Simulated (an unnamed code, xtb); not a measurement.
## C4H3ClP2: which of two isomers lies lower

We compare I, `ClC1=PC=CC=P1`, a singlet, with II, `ClC1=PC=PC=C1`, a singlet. Both are isolated molecules in the gas phase, relaxed with r2SCAN-D4/def2-SVP.

I (Å):

```yaml
atoms:
  - { symbol: C, position_ang: [-3.2970, -0.5576, 0.9943] }
  - { symbol: C, position_ang: [-2.2629, 0.1783, 3.3968] }
  - { symbol: C, position_ang: [-1.0732, -0.4839, 3.0907] }
  - { symbol: C, position_ang: [-0.8139, -1.1769, 1.9074] }
  - { symbol: Cl, position_ang: [-4.5745, -0.6000, -0.2099] }
  - { symbol: P, position_ang: [-3.7126, 0.3338, 2.4442] }
  - { symbol: P, position_ang: [-1.8434, -1.4144, 0.5228] }
  - { symbol: H, position_ang: [-2.3169, 0.6804, 4.3713] }
  - { symbol: H, position_ang: [-0.2748, -0.4576, 3.8434] }
  - { symbol: H, position_ang: [0.1728, -1.6481, 1.8122] }
```

II (Å):

| atom | x (Å) | y (Å) | z (Å) |
| --- | --- | --- | --- |
| C | -3.0397 | -0.3251 | 1.4661 |
| C | -2.7187 | 0.2486 | 2.7005 |
| C | -1.5625 | -0.0091 | 3.4374 |
| C | -0.7249 | -1.7306 | 1.5214 |
| Cl | -4.5555 | 0.1673 | 0.7476 |
| P | -0.2359 | -1.0741 | 3.0546 |
| P | -2.1204 | -1.4888 | 0.5213 |
| H | -3.4461 | 0.9593 | 3.1126 |
| H | -1.4686 | 0.5286 | 4.3891 |
| H | -0.0092 | -2.4461 | 1.0899 |

Quicker runs give these differences E(II) − E(I): GFN2-xTB −0.064 eV; HF/STO-3G −0.012 eV (at GFN2-xTB geometries); r2SCAN-D4/def2-SVP//GFN2-xTB −0.079 eV.

**Question.** Estimate E(II) − E(I) at the level CCSD(T)/def2-SVP + ΔMP2/def2-TZVPP.

**Answer.** Calculated at CCSD(T)/def2-SVP + ΔMP2/def2-TZVPP: E(II) − E(I) = −0.077 eV, so structure II lies lower.

Level by level:

```
                             level            geometry  E(II) − E(I) (eV)  departure from the last row (eV)  job, with rough time for the two
                          GFN2-xTB            GFN2-xTB              −0.064                            +0.013                      optimisation
                         HF/STO-3G            GFN2-xTB              −0.012                            +0.065               single point, 1.1 s
      r2SCAN-D4/def2-SVP//GFN2-xTB            GFN2-xTB              −0.079                            −0.001               single point, 6.2 s
                r2SCAN-D4/def2-SVP  r2SCAN-D4/def2-SVP              −0.078                             0.000                optimisation, 54 s
                       HF/def2-SVP  r2SCAN-D4/def2-SVP              −0.100                            −0.022           part of the CCSD(T) run
                      MP2/def2-SVP  r2SCAN-D4/def2-SVP              −0.095                            −0.018           part of the CCSD(T) run
                  CCSD(T)/def2-SVP  r2SCAN-D4/def2-SVP              −0.092                            −0.014                      single point
CCSD(T)/def2-SVP + ΔMP2/def2-TZVPP  r2SCAN-D4/def2-SVP              −0.077                                                  single point, 94 s
```

As drawn, both hold the same kinds of bond in the same numbers.

HF/STO-3G finds them nearly level. The largest departure from CCSD(T)/def2-SVP + ΔMP2/def2-TZVPP is that of HF/STO-3G, 0.065 eV. The last row adds to CCSD(T) the change of the MP2 difference between the two basis sets, here +0.014 eV.

With thermal terms from frequencies at re-optimised GFN2-xTB minima (ideal gas, soft modes damped towards free rotors, one conformer each, 298.15 K, 1 atm): the zero-point term adds −0.004 eV; ΔH is −0.082 and ΔG −0.097 eV.

The correlated steps freeze 19 core orbitals. Run with the unnamed code, xtb 6.7.1; the last row on 2 threads of Intel(R) Xeon(R) Processor @ 2.70GHz on a shared host.
